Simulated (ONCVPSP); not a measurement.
# How hard is this gold ONCV potential?

| Quantity | Value |
| --- | --- |
| Element | gold |
| Generator | ONCVPSP 4.0.1 |
| Type | optimised norm-conserving Vanderbilt (ONCV) |
| Functional | PBEsol |
| Relativity | fully relativistic |
| Frozen core | [Xe] 4f14 |
| Valence charge | 11 |
| Reference configuration | 5d10 6s0.75 6p0.25 |
| Partial waves | 6s: rc 1.75 bohr, ncon 3, nbas 7, qcut 3.1 1/bohr, 2 projectors, debl 2.7 Ha; 6p: rc 3.00 bohr, ncon 3, nbas 7, qcut 3 1/bohr, 2 projectors, debl 2 Ha; 5d: rc 1.90 bohr, ncon 3, nbas 7, qcut 9.3 1/bohr, 2 projectors, debl 1.1 Ha |
| Local potential | polynomial inside 1.60 bohr (lpopt 5, dvloc0 3 Ha) |
| Core correction | Teter function, fcfact 4.5, rcfact 1.3 |

Open shells are filled in proportion to 2j + 1.

Question: For each optimised wave give the share of its norm inside rc, the residual kinetic energy above qcut (Ha) and the cutoffs (Ha) for errors of 10, 1, 0.1 and 0.01 mHa per electron.

Answer:

| wave | norm inside rc | residual KE | 10 mHa | 1 mHa | 0.1 mHa | 0.01 mHa |
| --- | --- | --- | --- | --- | --- | --- |
| 6s | 0.123 | 3.1e-03 | 2.9 | 27.8 | 52.4 | 74.2 |
| s projector 2 | 0.102 | 9.0e-02 | 6.2 | 7.6 | 30.5 | 56.7 |
| 6p j=3/2 | 0.159 | 1.6e-05 | 0.5 | 2.1 | 3.6 | 5.8 |
| p projector 2 j=3/2 | 0.208 | 1.4e-02 | 4.8 | 8.9 | 23.1 | 35.6 |
| 6p j=1/2 | 0.275 | 3.4e-05 | 0.7 | 1.9 | 3.8 | 11.5 |
| p projector 2 j=1/2 | 0.234 | 1.4e-02 | 4.9 | 11.5 | 24.3 | 42.5 |
| 5d j=5/2 | 0.713 | 2.7e-09 | 15.8 | 20.7 | 24.9 | 28.4 |
| d projector 2 j=5/2 | 0.152 | 9.7e-10 | 14.8 | 19.8 | 24.3 | 28.1 |
| 5d j=3/2 | 0.753 | 1.9e-09 | 16.9 | 21.9 | 26.3 | 30.0 |
| d projector 2 j=3/2 | 0.144 | 6.1e-10 | 15.6 | 20.9 | 25.5 | 29.5 |

The occupied waves need 28 Ha and 52 Ha for 1 and 0.1 mHa. Note: ghosts flagged at negative energy: s at -17.0 eV; GHOST(+) flagged for p3/2 at 69.6 eV, p1/2 at 80.7 eV, s at 367.0 eV. A true bound ghost makes a file unfit for plane-wave use. 2 of 4 tests not solved or not reliable.

Timing: the ONCVPSP run behind this took 9.3 s (wall time) on one thread (processor not recorded).
